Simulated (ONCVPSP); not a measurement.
**Hf (Z = 72): ONCV pseudisation with PBEsol, scalar-relativistic reference atom.**

- Element: Hf (Z = 72)
- Generator: ONCVPSP 4.0.1
- Type: optimised norm-conserving Vanderbilt (ONCV)
- Functional: PBEsol
- Relativity: scalar-relativistic
- Frozen core: [Kr] 4d10 4f14
- Valence charge: 12
- Reference configuration: 5s2 5p6 5d2 6s1 (charge +1)
- Partial waves: 5s+6s: rc 1.60 bohr, ncon 5, nbas 7, qcut 6.4 1/bohr, 2 projectors; 5p: rc 2.25 bohr, ncon 3, nbas 6, qcut 5.6 1/bohr, 1 projector; 5d: rc 1.90 bohr, ncon 4, nbas 9, qcut 5.7 1/bohr, 3 projectors, debl 2.9 Ha
- Local potential: polynomial inside 1.15 bohr (lpopt 5, dvloc0 0 Ha)
- Core correction: Teter function, fcfact 2, rcfact 1.4

All-electron outer shells of the reference configuration (PBEsol, scalar-relativistic, ld1.x):

```csv
shell,level (eV),outermost node (bohr),outermost maximum (bohr)
5s,-73.99,0.55,1.01
5p,-42.55,0.60,1.16
4f,-23.81,–,0.45
6s,-11.01,1.36,2.78
5d,-9.25,0.67,1.67
```

(1) Does the generator finish with these settings?

Results:

(1) No. ONCVPSP 4.0.1 stopped with "test_data: must have ncon+3 <= nbas <= ncon+5, l= 0": the input breaks a rule of the program on the basis size: nbas must lie between ncon + 3 and ncon + 5.

The ONCVPSP run behind this lasted 0.01 s of wall time on one thread (processor not recorded).
